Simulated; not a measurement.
Results of a calculation; reference values are marked as such.
Lv, configuration [Rn] 5f14 6d9.5 7s2 7p4 7d0.5 (fractional occupations, a model configuration). Code: a radial shooting solver on a logarithmic mesh with Libxc functionals. Model: Dirac Kohn-Sham, Wu-Cohen GGA, spin-unpolarised, spherical densities, finite nucleus; open shells fill j = l - 1/2 first; Fermi nuclear charge, rms radius 6.12 fm (estimated from 0.836 A^(1/3) + 0.57 fm).

X-ray form factor f0, the Fourier transform of the density (f0(0) = 116):

sin(theta)/lambda (1/angstrom),f0 (electrons)
0.05,113.950
0.1,109.928
0.15,104.683
0.2,99.132
0.25,93.719
0.3,88.620
0.4,79.514
0.5,71.767
0.6,65.155
0.8,54.579
1,46.692
1.25,39.521
1.5,34.273
2,26.495

Run time: the calculation behind this took 0.48 s of wall time on one thread (processor not recorded).
